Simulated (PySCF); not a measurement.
[Au(HCN)2]+ at several levels of theory

Computed with PySCF 2.14.0 (density fitting, no spin-orbit coupling) at the geometry relaxed with BP86:

```xyz
7
[Au(HCN)2]+ (singlet)
Au    0.0000    0.0000    0.0000
N     0.0000    0.0000    1.9711
C     0.0000    0.0000    3.1313
H     0.0000    0.0000    4.2249
N     0.0000    0.0000   -1.9711
C     0.0000    0.0000   -3.1313
H     0.0000    0.0000   -4.2249
```

| level | basis | state | HOMO (eV) | gap (eV) | charge on Au1 (e) | dipole about the centre of mass (D) | largest force component (eV/Å) |
| --- | --- | --- | --- | --- | --- | --- | --- |
| BP86 | Au def2-SVP with ECP60, N def2-SVP, C def2-SVP, H def2-SVP | singlet | -11.98 | 4.94 | 0.35 | 0.00 | 0.02 |
| HF | the same | singlet | -15.59 | 13.66 | 0.60 | 0.00 | 6.49 |
| BP86 | Au def2-TZVP with ECP60, N def2-TZVP, C def2-TZVP, H def2-TZVP | singlet | -11.95 | 4.88 | 0.29 | 0.00 | 0.92 |
| BP86 | Au x2c-SVPall, N x2c-SVPall, C x2c-SVPall, H x2c-SVPall | singlet | -12.07 | 5.00 | 0.40 | 0.00 | 0.24 |

Charges are Mulliken's, which hang on the basis. The relaxation used the grid (50, 194), these runs (75, 302) or, all-electron (x2c bases, spin-free X2C Hamiltonian), (99, 590).

Task: A further run in the first row's basis gives HOMO (eV) -15.21, gap (eV) 11.66, charge on Au1 (e) 0.42, dipole about the centre of mass (D) 0.00, largest force component (eV/Å) 2.68. Which level was it?
A. wB97X
B. TPSSh
C. M06-L

Result: A. The others give HOMO -11.76 eV (M06-L); -12.23 eV (TPSSh).

In the first row's basis the gap widens with exact exchange: 4.9 to 5.2 eV for BP86, M06-L (none); 5.9 eV for TPSSh (a fixed share); 11.7 to 13.7 eV for wB97X, Hartree–Fock (rising or full at long range).

Run times: 7 timed runs behind this (inputs of 7 atoms) took 1.8 to 24 s of wall time each (median 6.7 s), on 2 threads of Arm Neoverse V1. The hosts were shared with other jobs.
